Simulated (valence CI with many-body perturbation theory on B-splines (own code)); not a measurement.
# Og XVI: magnetic and hyperfine properties of the levels

Level of theory: valence CI with perturbative core correlation (CI+MBPT): three valence electrons over a frozen Dirac-Fock core [Rn] 5f14, radial functions for each j: 7 s, 7 p, 8 d, 6 f, 4 g, 1 h, with the one-electron correlation potential Σ1, the two-electron term Σ2, the three-electron term Σ3, Breit, model QED; selected CI, second order for the rest, scaled by the run's own slope (own B-spline code, finite nucleus).

No measured levels were compared; by estimate terms of the open shell hold to 2 to 4 % of their energy, and close levels can change places. Excitations out of the core, of the other parity, are not computed and may begin above about 51.8 eV (a cautious bound); beyond it only levels of the ground parity were kept, without lifetimes. The start configuration was taken from a lighter ion of the sequence.

A/g_I is the dipole constant over the nuclear g factor μ/I (μ in nuclear magnetons, uniformly magnetised nucleus), B/Q the quadrupole constant per barn. Both hold the static response of the core; the bare values leave it out. Large factors of s and p1/2 electrons are usually good to 5 to 10 %; those of open d and f shells near neutrality can be off by tens of per cent, and small factors of p3/2, d and f electrons come from cancelling terms and can be off by a factor of two or in sign, in half-filled shells by more. B is blank for J = 1/2, where it vanishes, and for nearly pure S terms. Energies count from the lowest level.

Levels are named by their leading jj configuration (3d3/2^4 stands for four electrons in 3d with j = 3/2), which in mixed levels can hold well under half, so a name can repeat and another be missing. Letters in brackets count levels of one name in rising energy.

```csv
Level,E (eV),g,A/g_I (MHz),A/g_I bare,B/Q (MHz/b),B/Q bare
(6d3/2^3) J=3/2,0.000,0.720,8120,9240,-7960,-7270
(6d3/2^2 6d5/2) J=5/2 [a],8.151,1.059,2280,5090,-4460,-4340
(6d3/2^2 6d5/2) J=3/2,8.966,1.186,-737,3730,-770,-668
(6d3/2^2 6d5/2) J=7/2,9.721,1.050,2150,5540,2780,1770
(6d3/2^2 6d5/2) J=1/2,9.727,1.812,-10300,-4560,,
(6d3/2^2 6d5/2) J=9/2,9.812,1.044,2180,5870,7580,5550
(6d3/2^2 6d5/2) J=5/2 [b],13.109,1.258,-1760,3160,12600,10300
(6d3/2 6d5/2^2) J=7/2 [a],17.697,1.123,1220,3850,-1660,-1580
(6d3/2 6d5/2^2) J=9/2,18.441,1.141,644,4190,1710,778
(6d3/2 6d5/2^2) J=3/2 [a],19.010,1.129,28.9,4390,-7330,-6260
(6d3/2 6d5/2^2) J=1/2,19.284,1.522,-3870,-1520,,
(6d3/2 6d5/2^2) J=5/2 [a],19.666,1.293,-1330,963,8870,7710
(6d3/2 6d5/2^2) J=11/2,19.897,1.090,1570,4840,15800,13600
(6d3/2 6d5/2^2) J=5/2 [b],20.891,1.099,2100,6130,-2890,-2540
(6d3/2 6d5/2^2) J=7/2 [b],21.038,1.094,1250,4920,3510,3330
(6d3/2 6d5/2^2) J=3/2 [b],23.832,0.901,4370,8280,10000,8750
(6d5/2^3) J=9/2,27.930,1.167,676,3410,937,956
(6d5/2^3) J=3/2,29.692,1.126,757,3020,566,755
(6d5/2^3) J=5/2,31.331,1.173,631,3550,732,850
(6d3/2^2 7s) J=3/2,36.918,0.500,-152000,-138000,34.7,97.4
(6d3/2^2 7s) J=5/2,37.851,1.041,158000,150000,73.1,58.4
(6d3/2^2 7s) J=1/2,40.704,2.207,772000,721000,,
(6d3/2 6d5/2 7s) J=7/2 [a],46.131,1.221,106000,101000,2780,1730
(6d3/2 6d5/2 7s) J=5/2 [a],46.752,1.111,-26700,-21800,733,-179
(6d3/2 6d5/2 7s) J=3/2 [a],47.639,1.569,129000,122000,6060,4840
(6d3/2 6d5/2 7s) J=5/2 [b],48.217,1.186,81800,78800,-2730,-2660
(6d3/2 6d5/2 7s) J=9/2,48.327,1.192,90900,87800,16400,13800
(6d3/2 6d5/2 7s) J=3/2 [b],49.212,1.087,-23500,-19500,-5620,-5170
(6d3/2 6d5/2 7s) J=7/2 [b],49.263,0.955,-77200,-68200,15800,13800
(6d3/2 6d5/2 7s) J=1/2,49.873,1.194,-240000,-224000,,
(6d5/2^2 7s) J=9/2,56.303,1.251,91200,86600,8830,7510
(6d5/2^2 7s) J=5/2,57.687,1.345,161000,152000,-5010,-4090
(6d5/2^2 7s) J=7/2,57.999,1.091,-85700,-77100,7410,6100
(6d5/2^2 7s) J=3/2,58.948,1.107,-156000,-141000,-3910,-3450
(6d5/2^2 7s) J=1/2,61.702,1.935,802000,745000,,
(6d3/2 7s^2) J=3/2,77.609,0.798,3080,7380,9160,8610
(5g7/2 6d3/2^2) J=9/2,85.293,0.866,2590,3140,1500,-135
(5g7/2 6d3/2^2) J=11/2,85.569,0.842,2840,3730,3080,478
(5g9/2 6d3/2^2) J=9/2 [a],86.539,1.039,1190,1420,-5160,-6730
(5g7/2 6d3/2^2) J=3/2,86.664,0.940,-3460,-6090,1080,-0.123
```

The run behind this took 3.6 min of wall time on one thread of Arm Neoverse N1. The host was shared, so the time is rough.
